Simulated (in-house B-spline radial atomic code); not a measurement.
Successive ionisation energies of radon; each step leads to the configuration of the next row (after the last: [Xe] 4f14 5d10 6s2 6p1). NIST's values go from ground level to ground level; the uncertainty of those that are theory runs from under 0.1 % in few-electron ions to several per cent in heavy many-electron ones. Computed with an all-electron radial atomic-structure program (B-spline basis): non-relativistic Hartree-Fock, average of the configuration, point nuclei.

This level leaves out relativity, spin-orbit splitting included, which matters for heavy ions.

```tsv
ion	configuration	ionisation energy (eV)	tabulated value (eV)	tabulated kind	computed minus tabulated (eV)	highest orbital	largest mean radius (bohr)
Rn	[Xe] 4f14 5d10 6s2 6p6	10.98	10.7485	measured	0.23	6p	2.5434
Rn+	[Xe] 4f14 5d10 6s2 6p5	?	?	tabulated theory	?	?	?
Rn2+	[Xe] 4f14 5d10 6s2 6p4	28.43	29.4	semi-empirical	-0.97	6p	2.3275
Rn3+	[Xe] 4f14 5d10 6s2 6p3	?	?	tabulated theory	?	?	?
Rn4+	[Xe] 4f14 5d10 6s2 6p2	48.14	52.9	tabulated theory	-4.76	6p	2.1763
```

(1) Fill in the row of Rn+.

(2) Fill in the row of Rn3+.

(3) Where is the largest jump?

Results:

(1) ionisation energy (eV): 19.38; tabulated value (eV): 18.99; computed minus tabulated (eV): 0.39; highest orbital: 6p; largest mean radius (bohr): 2.4235.

(2) ionisation energy (eV): 38.03; tabulated value (eV): 36.9; computed minus tabulated (eV): 1.13; highest orbital: 6p; largest mean radius (bohr): 2.2465.

(3) From Rn to Rn+, by a factor of 1.77 (10.978 to 19.381 eV); the highest orbital goes from 6p to 6p.

Cost: 6 timed runs behind this took 0.09 to 0.14 s of wall time each (median 0.11 s), on one thread (processor not recorded).
